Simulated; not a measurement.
**Which isomer of AsBH4Si gives these data?**

These gas-phase data were calculated for one isomer of AsBH4Si at PBE0-D3(BJ)/pcseg-1 (harmonic, unscaled wavenumbers; equilibrium rotational constants with average atomic masses):

- rotational constants: 14.33, 3.547, 2.997 GHz
- all wavenumbers above 1500 cm⁻¹: 2738, 2285, 2251, 2187

Candidates:

(1) `B1[SiH2][AsH]1`, a singlet
(2) `B[As]=[SiH2]`, a singlet

**Question.** Assign the data to one candidate and say why.

**Answer.** Candidate (1). 1 mode lies between 2350 and 2900 cm⁻¹, one for each B–H bond, while (2) has 2.

The same quantities for all candidates:

|  | rotational constants (GHz) | wavenumbers above 1500 cm⁻¹ | E above the lowest, PBE0-D3(BJ)/pcseg-1 (kcal/mol) |
| --- | --- | --- | --- |
| (1) | 14.33, 3.547, 2.997 | 2738, 2285, 2251, 2187 | 7.3 |
| (2) | 9.948, 4.226, 2.966 | 2709, 2607, 2263, 2235 | 0.0 |

Each candidate is one conformer. Programs: an electronic-structure code.

Cost: 4 timed runs behind this (inputs of 7 atoms) took 33 s to 3.2 min of wall time each, on one thread of AMD EPYC (Zen 3). The hosts were shared with other jobs. The program was a development build.
